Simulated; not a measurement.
One change: `C[N](C)[Zr]([F])([F])[NH]C(C)(C)C` becomes `C[N](C)[Zr]([F])([F])[I]`.

PBE0-D4/def2-TZVP geometries, multiplicity 1. Each molecule was computed in one conformer, which needn't be the lowest.

Elements past krypton have def2 core potentials.

```
                                      property  `C[N](C)[Zr]([F])([F])[NH]C(C)(C)C`
size of the dipole moment (PBE/def2-TZVPP) / D                                 2.97
           HOMO–LUMO gap (PBE/def2-TZVPP) / eV                                 3.97
           LUMO energy (B3LYP/def2-TZVPP) / eV                                -0.59
         LUMO energy (ωB97M-V/def2-TZVPP) / eV                                 0.96
            LUMO energy (PBE0/def2-TZVPP) / eV                                -0.35
             HOMO energy (PBE/def2-TZVPP) / eV                                -5.22
```

Task: Give the same properties after the change, and the shifts. (Best estimate.)

Result: The calculation gave: 
```csv
property,`C[N](C)[Zr]([F])([F])[I]`,shift
size of the dipole moment (PBE/def2-TZVPP) / D,3.43,0.46
HOMO–LUMO gap (PBE/def2-TZVPP) / eV,3.71,-0.26
LUMO energy (B3LYP/def2-TZVPP) / eV,-1.60,-1.01
LUMO energy (ωB97M-V/def2-TZVPP) / eV,0.64,-0.32
LUMO energy (PBE0/def2-TZVPP) / eV,-1.37,-1.02
HOMO energy (PBE/def2-TZVPP) / eV,-5.95,-0.73
```

With PBE0 the HOMO falls by 0.65 eV and the LUMO falls by 1.02 eV, so the gap narrows by about 0.37 eV. PBE moves the HOMO by -0.73 eV and ωB97M-V by -0.52 eV. Dipoles are sizes alone; their direction can turn.

B3LYP here is the variant with VWN-RPA as its local correlation; programs differ in this.

Spin–orbit coupling is left out; it splits and shifts lone-pair levels of the heavy atoms by tenths of an eV.

Positive LUMOs are unbound, so they and the gaps depend on the basis.

Wall times of runs on species here (13 to 27 atoms): PBE0-D4/def2-TZVPP single point (2 runs), 2.1 to 6.5 s each on one NVIDIA H100 GPU, with 2 to 11 threads; B97M-V/def2-TZVPP single point (2 runs), 3.1 to 10 s each on one NVIDIA H100 GPU, with 2 to 11 threads; PBE0-D4/def2-TZVP relaxation (2 runs), 51 s to 2.3 min each on one NVIDIA H100 GPU, with 2 to 11 threads; PBE0-D4/def2-TZVP vibrational analysis, 3.8 min on one NVIDIA H100 GPU, with 2 threads. The processor was AMD EPYC 7R13. The hosts and some GPUs were shared, and the program was a development build.
